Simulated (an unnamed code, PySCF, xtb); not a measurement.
Complex: NH3 (SMILES N) (first 4 atoms) with CHF3 (SMILES FC(F)F); geometry from B3LYP-D3(BJ)/def2-TZVP.
(charge 0, multiplicity 1):
```xyz
9

N     -0.0733    -0.1000     0.0294
H      0.7195    -0.6063    -0.3493
H     -0.9114    -0.5810    -0.2784
H     -0.0779     0.8174    -0.4029
F      1.2854     0.4793     3.7908
C      0.0623     0.1019     3.3748
F     -0.8274     0.9987     3.8391
F     -0.2174    -1.0879     3.9382
H      0.0215     0.0382     2.2854
```

Monomers are frozen at their geometry in the pair; levels with a basis set take the counterpoise correction. Rows marked so take none.

Cores are frozen in the correlated methods. CBS(a, b) extrapolates the correlation energy as X⁻³ and adds the Hartree–Fock energy of set b. Rows in 6-31G*, STO-3G carry no dispersion term and start afresh at each structure (6-31G* with six Cartesian d functions).

The values were computed with the unnamed code; PySCF for 6-31G* rows, STO-3G rows, the dispersion terms; xtb for the GFN methods. Each number belongs to the level named beside it.

```
level                                                     interaction energy (kcal/mol)
--------------------------------------------------------  -----------------------------
GFN-FF                                                                            -4.15
HF/STO-3G (no counterpoise)                                                       -3.29
SVWN5/def2-TZVPPD                                                                 -6.30
BP86/6-31G* (no counterpoise)                                                     -4.77
revPBE-D3(BJ)/def2-TZVPPD                                                         -3.89
B3LYP-D4/def2-TZVPPD                                                              -4.60
SCS-MP2/aug-cc-pVDZ                                                               -3.52
SCS-MP2/aug-cc-pVTZ                                                               -3.83
MP2/CBS(aug-cc-pVDZ, aug-cc-pVTZ) + ΔCCSD(T)/aug-cc-pVDZ                            ___
```

Problem. Fill in the missing entries.

Solution. 
- MP2/CBS(aug-cc-pVDZ, aug-cc-pVTZ) + ΔCCSD(T)/aug-cc-pVDZ, interaction energy (kcal/mol): -4.40
